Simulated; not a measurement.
Consider the ligand exchange at the Sn–C bond: `N#[C][SnH3]` + `OC(F)(F)F` → `FC(F)(F)[O][SnH3]` + `C#N`.

Isolated molecules relaxed with PBE0-D4/def2-TZVP; ΔE leaves out vibrations. CCSD(T)/CBS is the MP2 limit (def2-TZVPP, def2-QZVPP) plus CCSD(T) − MP2 in def2-TZVPP, frozen cores. This one scheme is used for every species. DFT in def2-TZVPP. HSE06 is defined as in plane-wave codes. def2 core potentials past Kr. For Sn outer-core shells are correlated without core-valence functions, which leaves a few kJ/mol of doubt a bond. Each species was taken in one conformer, which may not be the lowest.

(1) Is it downhill or uphill in electronic energy at CCSD(T)/CBS, and by how much? (An estimate is asked.)

(2) What do these levels give: r2SCANh-D4, HSE06-D4, CCSD(T)/def2-SVP, HF/def2-TZVPP, MP2/def2-TZVPP, SCS-MP2/def2-TZVPP? (An estimate is asked.)

(3) What do rigid-rotor, harmonic-oscillator terms from PBE0-D4/def2-TZVP frequencies (298.15 K, 1 bar) make of the CCSD(T)/CBS value? (Best estimate.)

Largest T1 diagnostic among the species: 0.014.

Results:

(1) Computed: Downhill: ΔE = -0.15 eV.

(2) The program gave: r2SCANh-D4 -0.14, HSE06-D4 -0.07, CCSD(T)/def2-SVP -0.14, HF/def2-TZVPP -0.08, MP2/def2-TZVPP -0.07, SCS-MP2/def2-TZVPP -0.09 eV.

(3) The program gave: ΔZPE = -0.05 eV, ΔH = -0.18 eV, ΔS = -3 J/(mol·K), ΔG = -0.17 eV. Modes under 50 cm⁻¹ make the entropy rough.

From BLYP to BHLYP (50 % exact exchange), in def2-TZVPP and without D4, ΔE moves by +0.06 eV. Leaving LDA and LC-ωPBE aside and taking each functional with its dispersion term where it has one, the values, not all of them listed here, spread over 0.19 eV, from BLYP-D4 to PBE-QIDH. The D4 term adds −0.05 eV with B3LYP and −0.03 eV with PBE0; it sums over pairs of atoms, weighted by their polarisabilities, and B3LYP, whose exchange is more repulsive, gets the larger term.

B3LYP here is the variant with VWN-RPA as its local correlation; programs differ in this.

Wall times of runs on species here (3 to 9 atoms): PBE0-D4/def2-TZVPP single point (4 runs), 0.3 to 3.5 s each; r2SCANh-D4/def2-TZVPP single point (4 runs), 0.65 to 6 s each; CCSD(T)/def2-SVP single point (4 runs), 0.25 to 14 s each; MP2/def2-QZVPP single point (3 runs), 11 to 22 s each; PBE0-D4/def2-TZVP relaxation (4 runs), 1.3 to 47 s each; PBE0-D4/def2-TZVP vibrational analysis (4 runs), 3.6 s to 2.8 min each. They ran on 2 to 4 threads of Arm Neoverse V1 (where recorded). Some hosts were shared with other jobs. The program was a development build.
